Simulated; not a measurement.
Reactions of BFH4OSi, SMILES `BO[SiH2]F`.

Calculated with an electronic-structure code (gas phase, PBE0-D4/def2-TZVP geometries, no zero-point term in ΔE). CCSD(T)/CBS adds triple-zeta CCSD(T) − MP2 to the extrapolated MP2 energy (def2 sets, frozen cores). This one scheme is used for every species. Functionals use def2-TZVPP. Scalar relativity is left out up to krypton. One conformer a species, not always the lowest.

```json
{"reaction": "`BO[SiH2]F` + `CN[SiH2]F` → `CN([SiH2]F)[SiH2]F` + `BO`", "r2SCAN-D4 (eV)": "0.30", "B2PLYP (eV)": "0.36", "CCSD(T)/CBS(def2) (eV)": "0.30"}
{"reaction": "`BO[SiH2]F` + `BN[SiH3]` → `BN([SiH3])[SiH2]F` + `BO`", "r2SCAN-D4 (eV)": "0.45", "B2PLYP (eV)": "0.50", "CCSD(T)/CBS(def2) (eV)": "0.43"}
{"reaction": "`BO[SiH2]F` + CH₃SH → `BO[SiH2]SC` + H–F", "r2SCAN-D4 (eV)": "0.86", "B2PLYP (eV)": "0.97", "CCSD(T)/CBS(def2) (eV)": "0.84"}
{"reaction": "`BO[SiH2]F` + `BC(=C)O` → `BC(=C)O[SiH2]F` + `BO`", "r2SCAN-D4 (eV)": "0.04", "B2PLYP (eV)": "0.05", "CCSD(T)/CBS(def2) (eV)": "0.04"}
{"reaction": "`BO[SiH2]F` + `C[NH][ZnH]` → `B[N](C)[ZnH]` + `O[SiH2]F`", "r2SCAN-D4 (eV)": "-0.35", "B2PLYP (eV)": "-0.29", "CCSD(T)/CBS(def2) (eV)": "-0.32"}
{"reaction": "`BO[SiH2]F` + `C=NC` → `B/C=N/C` + `O[SiH2]F`", "r2SCAN-D4 (eV)": "1.30", "B2PLYP (eV)": "1.34", "CCSD(T)/CBS(def2) (eV)": "1.32"}
{"reaction": "`BO[SiH2]F` + `COBF` → `BB(F)OC` + `O[SiH2]F`", "r2SCAN-D4 (eV)": "1.68", "B2PLYP (eV)": "1.75", "CCSD(T)/CBS(def2) (eV)": "1.69"}
{"reaction": "`BO[SiH2]F` + NH₃ → `N[SiH2]F` + `BO`", "r2SCAN-D4 (eV)": "0.29", "B2PLYP (eV)": "0.31", "CCSD(T)/CBS(def2) (eV)": "0.33"}
{"reaction": "`BO[SiH2]F` + `CN[SiH2][SiH3]` → `BN(C)[SiH2][SiH3]` + `O[SiH2]F`", "r2SCAN-D4 (eV)": "-0.20", "B2PLYP (eV)": "-0.16", "CCSD(T)/CBS(def2) (eV)": "-0.22"}
{"reaction": "`BO[SiH2]F` + `C[SiH2]B[SiH3]` → `B[SiH2]B[SiH2]C` + `O[SiH2]F`", "r2SCAN-D4 (eV)": "1.46", "B2PLYP (eV)": "1.59", "CCSD(T)/CBS(def2) (eV)": "1.50"}
```

Largest T1 diagnostic: 0.016, for `B[N](C)[ZnH]`.

Wall times of runs on species here (2 to 15 atoms): PBE0-D4/def2-TZVPP single point (24 runs), 0.15 to 15 s each on 2 to 4 threads, plus one NVIDIA H100 GPU for one of the runs; PBE0-D4/def2-TZVP vibrational analysis (17 runs), 1.2 s to 6.5 min each on 2 to 4 threads. They ran on various AMD EPYC, Arm Neoverse and Intel Xeon processors (where recorded). Some hosts and some GPUs were shared, and the program was a development build.
